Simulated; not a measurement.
Basis-set extrapolation for `[AlH2][CH]1N[SiH2]1` (PBE0-D4/def2-TZVP geometry, frozen core). Multiplicity 1, RHF reference.

```json
{"": "HF", "def2-TZVPP": "-626.656265", "def2-QZVPP": "-626.677346"}
{"": "MP2 correlation", "def2-TZVPP": "-0.582488", "def2-QZVPP": "-0.622752"}
{"": "CCSD(T) correlation", "def2-TZVPP": "-0.650007", "def2-QZVPP": "not run"}
```

Energies in hartree. Use E(X) = E(∞) + A·exp(−7.88·√X) for Hartree–Fock and E(X) = E(∞) + B·X^(−2.97) for correlation, with X = 3 and 4, and add CCSD(T) minus MP2 of the smaller set to the MP2 limit.

Question: What is the CCSD(T) energy at the basis-set limit?

Answer: HF limit: -626.677346 + (-0.021081) × 0.13774 = -626.68025. MP2 limit: -0.622752 + (-0.040264) × 0.74074 = -0.65258. Higher-order term: -0.650007 − (-0.582488) = -0.06752. Total: -627.40035 hartree, 59.0 kcal/mol below CCSD(T)/def2-TZVPP.

Wall-clock times of runs on this molecule (10 atoms): PBE0-D4/def2-TZVPP single point, 3.9 s; PBE0-D4/def2-TZVP vibrational analysis, 2.9 min. They ran on 2 threads of Arm Neoverse V2. The hosts were shared with other jobs. The program was a development build.
